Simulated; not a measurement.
Program: an electronic-structure code.

The input (input.yaml):

```yaml
crystal:
  periodic: [false, false, false]
  atoms:
    - { symbol: Mg, position_ang: [-0.820102, 0.104424, 0.249986] }
    - { symbol: "N", position_ang: [0.54702, 1.510466, -0.77935] }
    - { symbol: C, position_ang: [-0.055914, -1.803577, 0.719943] }
    - { symbol: H, position_ang: [-0.073588, 2.330775, -0.866332] }
    - { symbol: F, position_ang: [-2.155657, 1.323394, 0.25207] }
    - { symbol: H, position_ang: [0.858251, 1.269182, -1.730774] }
    - { symbol: H, position_ang: [1.389905, 1.824382, -0.278191] }
    - { symbol: H, position_ang: [0.882265, -1.744422, 1.315972] }
    - { symbol: H, position_ang: [0.193445, -2.390891, -0.192141] }
    - { symbol: H, position_ang: [-0.765524, -2.423732, 1.308916] }
magnetization:
  spin_polarized: true
basis:
  gaussian: { orbitals: def2-SVP }
hamiltonian:
  xc: pbe
  dispersion: d4
neb:
  order_check: false
  images: 5
  f_tol: 0.05
  max_iterations: 8
  spring: 0.1
  final_atoms:
    - { symbol: Mg, position_ang: [-0.81804522, 0.0724075, 0.18057035] }
    - { symbol: "N", position_ang: [0.56832051, 1.54385837, -0.72593978] }
    - { symbol: C, position_ang: [-0.06161052, -1.8222502, 0.71004128] }
    - { symbol: H, position_ang: [-0.09752617, 2.32332578, -0.85025325] }
    - { symbol: F, position_ang: [-2.17876492, 1.25747379, 0.06136068] }
    - { symbol: H, position_ang: [0.96402864, 1.33632819, -1.65350589] }
    - { symbol: H, position_ang: [1.34875264, 1.90222122, -0.15806532] }
    - { symbol: H, position_ang: [1.01218804, -1.78325518, 0.99923713] }
    - { symbol: H, position_ang: [-0.132139, -2.5506345, -0.12850039] }
  initial_path: idpp
```

Run as:

```bash
$ dft run input.yaml --threads 2 --pin off --max-ram 3072MiB --backend cpu --events-out ev --progress --plain --runs-dir out
```

Question: What does the program answer?

Answer: The input was rejected before any iteration.

```
Error: invalid value for `neb.final_atoms`: lists 9 atoms but crystal.atoms has 10 — the final endpoint must contain the same atoms in the same order
```

The PBE-D4/def2-SVP path search behind this (10 atoms in its input) lasted 0.02 s of wall time on 2 threads of AMD EPYC 9R45 (Zen 5). The host was shared, so the time is rough. The program was a development build.
